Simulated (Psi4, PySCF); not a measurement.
The Psi4 input:
```
memory 2 GB

molecule mol {
0 1
Al    1.448331   -0.004568    0.006150
Al   -1.448331    0.004568   -0.006150
F     0.003603    1.155403    0.009761
Br    2.336938   -0.024576    2.046450
Br    2.354342    0.009780   -2.026529
F    -0.003603   -1.155403   -0.009761
Br   -2.354342   -0.009780    2.026529
Br   -2.336938    0.024576   -2.046450
}

set {
  basis sto-3g
  reference rks
  scf_type pk
  puream true
  d_convergence 1e-8
  dft_radial_points 99
  dft_spherical_points 590
}

energy('cam-b3lyp')
print_variables()
```

Question: Write the same job for PySCF.

Answer: One answer among several that fit: 
```python
from pyscf import gto, scf, dft

mol = gto.M(
    atom='''
Al    1.44833137   -0.00456803    0.00615015
Al   -1.44833137    0.00456803   -0.00615015
F     0.00360269    1.15540306    0.00976137
Br    2.33693806   -0.02457620    2.04644962
Br    2.35434180    0.00977992   -2.02652870
F    -0.00360269   -1.15540306   -0.00976137
Br   -2.35434180   -0.00977992    2.02652870
Br   -2.33693806    0.02457620   -2.04644962
''',
    basis='sto-3g',
    verbose=4,
)

mf = dft.RKS(mol)
mf.xc = 'camb3lyp'
mf.grids.atom_grid = (99, 590)
mf.grids.prune = None
mf.kernel()
```

Both were run: Psi4 gave -10860.508192 Eh and PySCF -10860.508196 Eh, 0.004 mEh apart.
